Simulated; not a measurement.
`[AlH2][O]CCCl` and `C[O][AlH2]` differ in one atom or group.

PBE0-D4/def2-TZVP geometries, multiplicity 1. Each molecule was computed in one conformer, which needn't be the lowest.

```csv
property,`[AlH2][O]CCCl`
"ideal-gas entropy at 298 K and 1 bar (rigid rotor, harmonic PBE0-D4/def2-TZVP) / J/(mol·K)",361
LUMO energy (B3LYP/def2-TZVPP) / eV,-1.44
HOMO energy (ωB97M-V/def2-TZVPP) / eV,-10.63
LUMO energy (PBE0/def2-TZVPP) / eV,-1.22
size of the dipole moment (B3LYP/def2-TZVPP) / D,1.46
HOMO–LUMO gap (PBE0/def2-TZVPP) / eV,7.07
```

Give the same properties after the change, and the shifts. (Best estimate.)

The program gave:
```tsv
property	`C[O][AlH2]`	shift
ideal-gas entropy at 298 K and 1 bar (rigid rotor, harmonic PBE0-D4/def2-TZVP) / J/(mol·K)	297	-64
LUMO energy (B3LYP/def2-TZVPP) / eV	-1.19	0.25
HOMO energy (ωB97M-V/def2-TZVPP) / eV	-10.38	0.25
LUMO energy (PBE0/def2-TZVPP) / eV	-0.97	0.25
size of the dipole moment (B3LYP/def2-TZVPP) / D	0.93	-0.53
HOMO–LUMO gap (PBE0/def2-TZVPP) / eV	7.11	0.04
```

The zero-point energy changes by -53.2 kJ/mol with -9 modes. Dipoles are sizes alone; their direction can turn. Modes under 60 cm⁻¹, often nearly free rotors, make the harmonic entropy too high.

B3LYP here is the variant with VWN-RPA as its local correlation; programs differ in this.

Positive LUMOs are unbound, so they and the gaps depend on the basis.

Wall-clock times of runs on species here (8 to 11 atoms): PBE0-D4/def2-TZVPP single point (2 runs), 0.9 to 4.4 s each; B97M-V/def2-TZVPP single point (2 runs), 3.3 to 12 s each; PBE0-D4/def2-TZVP relaxation (2 runs), 7 to 54 s each; PBE0-D4/def2-TZVP vibrational analysis (2 runs), 27 s to 3.1 min each. They ran on 4 threads of Arm Neoverse V1 or Arm Neoverse V2. The hosts were shared, and the program was a development build.
